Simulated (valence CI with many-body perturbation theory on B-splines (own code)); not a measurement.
## Forbidden lines of Rg28+

Computed by configuration interaction combined with many-body perturbation theory (CI+MBPT): five valence electrons over a frozen Dirac-Fock core [Xe] 4f14 5d10, a basis of 7 s, 7 p, 7 d, 7 f, 4 g, 2 h functions for each j, with the one-electron correlation potential Σ1, the two-electron term Σ2, the three-electron term Σ3, Breit, model QED; selected CI, second order for the rest, scaled by the run's own slope (own B-spline code, finite nucleus).

The last digits are not significant, and no measured levels were compared; by estimate large intervals hold to a few tenths of a per cent, small ones and those within an open d or f shell to about a per cent. Among the levels kept, up to 1000 cm⁻¹ of a level comes from second order outside the variational space, and about a tenth of that is noise between levels of different J, which matters for small intervals. The start configuration was taken from a lighter ion of the sequence.

Lines 1 to 50 of 120 in falling wavelength, among levels below 24.633 eV, chosen from the decays that carry over 1 % of a level's rate. Wavelengths and rates use the calculated energies. Electric multipoles are in the length gauge, E1 and E2 with the static RPA response of the core. Weak lines are less certain than strong ones. Lines between different terms over intervals too small for the method are left out, as are lines whose strength nearly cancels. Where a level lies close to another of its J and parity, the split of strength between their lines is uncertain.

Levels are named by their leading jj configuration (3d3/2^4 stands for four electrons in 3d with j = 3/2), which in mixed levels can hold well under half, so a name can repeat and another be missing. Letters in brackets count levels of one name in rising energy.

```
λ vac (nm)                            Upper                            Lower  Type   A (s⁻¹)  Branch %
      1741            (5f5/2^4 5f7/2) J=1/2        (5f5/2^4 5f7/2) J=3/2 [a]    M1  1.09e+01       1.2
      1540    (5f5/2^3 5f7/2 6s) J=15/2 [a]    (5f5/2^3 5f7/2 6s) J=13/2 [a]    M1  9.75e+00     100.0
      1482        (5f5/2^3 5f7/2 6s) J=17/2    (5f5/2^3 5f7/2 6s) J=15/2 [a]    M1  7.63e+00      98.4
      1392           (5f5/2^4 5f7/2) J=13/2           (5f5/2^4 5f7/2) J=15/2    M1  3.87e+00       2.9
     811.5    (5f5/2^3 5f7/2 6s) J=15/2 [b]    (5f5/2^3 5f7/2 6s) J=15/2 [a]    M1  1.81e+01      30.2
     750.7               (5f5/2^4 6s) J=9/2               (5f5/2^4 6s) J=7/2    M1  8.99e+01     100.0
     675.1    (5f5/2^3 5f7/2 6s) J=11/2 [c]    (5f5/2^3 5f7/2 6s) J=11/2 [b]    M1  2.92e+01       1.5
     614.5    (5f5/2^3 5f7/2 6s) J=13/2 [a]    (5f5/2^3 5f7/2 6s) J=11/2 [a]    M1  1.93e+02      99.9
     605.0    (5f5/2^3 5f7/2 6s) J=13/2 [b]    (5f5/2^3 5f7/2 6s) J=13/2 [a]    M1  4.01e+01       9.4
     532.1    (5f5/2^3 5f7/2 6s) J=11/2 [c]     (5f5/2^3 5f7/2 6s) J=9/2 [b]    M1  6.91e+01       3.5
     531.5    (5f5/2^3 5f7/2 6s) J=15/2 [b]    (5f5/2^3 5f7/2 6s) J=13/2 [a]    M1  3.41e+01      57.1
     518.2     (5f5/2^3 5f7/2 6s) J=9/2 [b]     (5f5/2^3 5f7/2 6s) J=9/2 [a]    M1  9.78e+01       2.3
     508.3        (5f5/2^4 5f7/2) J=9/2 [a]        (5f5/2^4 5f7/2) J=7/2 [a]    M1  2.68e+02      10.6
     489.5     (5f5/2^3 5f7/2 6s) J=9/2 [c]    (5f5/2^3 5f7/2 6s) J=11/2 [b]    M1  3.87e+01       1.2
     429.6    (5f5/2^3 5f7/2 6s) J=11/2 [b]     (5f5/2^3 5f7/2 6s) J=9/2 [a]    M1  6.11e+01       4.5
     419.7      (5f5/2^2 5f7/2 6s^2) J=13/2  (5f5/2^2 5f7/2 6s^2) J=11/2 [a]    M1  2.05e+02      20.9
     405.9        (5f5/2^4 5f7/2) J=7/2 [b]        (5f5/2^4 5f7/2) J=5/2 [a]    M1  3.72e+02      41.1
     398.2     (5f5/2^3 5f7/2 6s) J=9/2 [d]     (5f5/2^3 5f7/2 6s) J=7/2 [b]    M1  4.17e+02      22.8
     390.3    (5f5/2^3 5f7/2 6s) J=11/2 [b]    (5f5/2^3 5f7/2 6s) J=11/2 [a]    M1  4.07e+01       3.0
     387.5     (5f5/2^3 5f7/2 6s) J=3/2 [b]     (5f5/2^3 5f7/2 6s) J=1/2 [a]    M1  7.17e+01       1.6
     379.9     (5f5/2^3 5f7/2 6s) J=9/2 [d]     (5f5/2^3 5f7/2 6s) J=9/2 [b]    M1  2.32e+01       1.3
     336.0        (5f5/2^4 5f7/2) J=7/2 [b]        (5f5/2^4 5f7/2) J=7/2 [a]    M1  1.95e+02      21.6
     335.9     (5f5/2^3 5f7/2 6s) J=9/2 [e]     (5f5/2^3 5f7/2 6s) J=7/2 [c]    M1  9.44e+01       1.1
     310.2       (5f5/2^4 5f7/2) J=11/2 [b]        (5f5/2^4 5f7/2) J=9/2 [a]    M1  1.09e+02       2.3
     304.9    (5f5/2^3 5f7/2 6s) J=13/2 [b]    (5f5/2^3 5f7/2 6s) J=11/2 [a]    M1  3.35e+02      78.8
     292.8      (5f5/2^2 5f7/2 6s^2) J=13/2       (5f5/2^4 5f7/2) J=11/2 [a]    M1  2.83e+01       2.9
     288.5     (5f5/2^3 5f7/2 6s) J=9/2 [c]     (5f5/2^3 5f7/2 6s) J=7/2 [a]    M1  4.98e+01       1.5
     283.5  (5f5/2^2 5f7/2^2 6s) J=15/2 [a]    (5f5/2^3 5f7/2 6s) J=15/2 [b]    M1  8.79e+01       1.4
     273.5     (5f5/2^3 5f7/2 6s) J=9/2 [d]     (5f5/2^3 5f7/2 6s) J=7/2 [a]    M1  4.26e+01       2.3
     266.3  (5f5/2^2 5f7/2^2 6s) J=15/2 [a]    (5f5/2^3 5f7/2 6s) J=13/2 [b]    M1  7.90e+02      12.4
     266.0     (5f5/2^3 5f7/2 6s) J=1/2 [a]               (5f5/2^4 6s) J=3/2    M1  1.53e+03      99.9
     263.0  (5f5/2^2 5f7/2^2 6s) J=13/2 [a]    (5f5/2^3 5f7/2 6s) J=11/2 [b]    M1  2.22e+02       2.9
     262.5    (5f5/2^3 5f7/2 6s) J=11/2 [c]     (5f5/2^3 5f7/2 6s) J=9/2 [a]    M1  2.55e+02      12.8
     258.6     (5f5/2^3 5f7/2 6s) J=3/2 [a]               (5f5/2^4 6s) J=5/2    M1  2.66e+02       2.1
     252.3     (5f5/2^3 5f7/2 6s) J=3/2 [d]               (5f5/2^4 6s) J=1/2    M1  1.88e+03      23.8
     251.4               (5f5/2^4 6s) J=1/2               (5f5/2^4 6s) J=5/2    E2  6.73e-01       7.3
     248.5     (5f5/2^3 5f7/2^2) J=15/2 [a]           (5f5/2^4 5f7/2) J=13/2    M1  3.88e+02       3.5
     247.3    (5f5/2^3 5f7/2 6s) J=11/2 [c]    (5f5/2^3 5f7/2 6s) J=11/2 [a]    M1  4.40e+01       2.2
     247.0    (5f5/2^3 5f7/2 6s) J=11/2 [a]               (5f5/2^4 6s) J=9/2    M1  3.37e+03     100.0
     246.1     (5f5/2^3 5f7/2 6s) J=9/2 [e]     (5f5/2^3 5f7/2 6s) J=7/2 [b]    M1  5.41e+02       6.1
     240.1     (5f5/2^3 5f7/2 6s) J=5/2 [a]               (5f5/2^4 6s) J=5/2    M1  2.77e+02      12.6
     239.1  (5f5/2^2 5f7/2^2 6s) J=11/2 [a]    (5f5/2^3 5f7/2 6s) J=11/2 [b]    M1  1.44e+02       1.4
     237.2     (5f5/2^3 5f7/2 6s) J=7/2 [e]     (5f5/2^3 5f7/2 6s) J=5/2 [b]    M1  2.75e+02       2.3
     233.5     (5f5/2^3 5f7/2 6s) J=9/2 [a]               (5f5/2^4 6s) J=9/2    M1  2.60e+02       6.1
     233.3        (5f5/2^4 5f7/2) J=5/2 [b]             (5f5/2^3 6s^2) J=3/2    M1  4.47e+02       2.2
     230.7     (5f5/2^3 5f7/2 6s) J=3/2 [a]               (5f5/2^4 6s) J=3/2    M1  1.10e+03       8.9
     230.1      (5f5/2^3 5f7/2^2) J=9/2 [a]        (5f5/2^4 5f7/2) J=9/2 [a]    M1  8.81e+02       4.0
     228.8     (5f5/2^3 5f7/2 6s) J=9/2 [c]     (5f5/2^3 5f7/2 6s) J=9/2 [a]    M1  9.30e+01       2.8
     224.9               (5f5/2^4 6s) J=1/2               (5f5/2^4 6s) J=3/2    E2  8.54e-01       9.3
     224.9               (5f5/2^4 6s) J=1/2               (5f5/2^4 6s) J=3/2    M1  8.20e-01       8.9
```

The run behind this took 22 min of wall time on one thread of Intel Xeon at 2.3 GHz. The host was shared with other jobs.
